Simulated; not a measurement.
Breaking a bond: Al2, singlet (an excited spin state: the ground state is a triplet).

- RKS-B3LYP = unnamed code with restricted B3LYP/aug-cc-pVDZ
- FCI = full CI/aug-cc-pVDZ, frozen core

Energies relative to the lowest point of each curve between 2.73 and 3.52 Å, where full CI is lowest, in kcal/mol:

| R / Å | RKS-B3LYP |
|---|---|
| 2.73 | 3.8 |
| 2.87 | 1.2 |
| 3.06 | 0.0 |
| 3.29 | 1.1 |
| 3.52 | 3.6 |
| 3.87 | 8.8 |
| 4.30 | 15.6 |
| 4.73 | 21.7 |
| 5.30 | 28.4 |

Question: Estimate the FCI values at these points.

Answer: 2.73: 2.3; 2.87: 0.5; 3.06: 0.0; 3.29: 1.4; 3.52: 3.9; 3.87: 8.2; 4.30: 13.1; 4.73: 16.6; 5.30: 19.4 (kcal/mol).

The scan ran from 1.74 to 8.18 Å; beyond the distances shown full CI changes its symmetry label. The restricted form behind RKS-B3LYP keeps the bonding electrons paired and can't separate into open-shell fragments. Also computed but left out beside FCI, since their determinant holds another spin at the minimum (<S²> over 0.7 above the pure value): UMP2, UCCSD, UCCSD(T), UKS-B3LYP, UKS-BLYP.
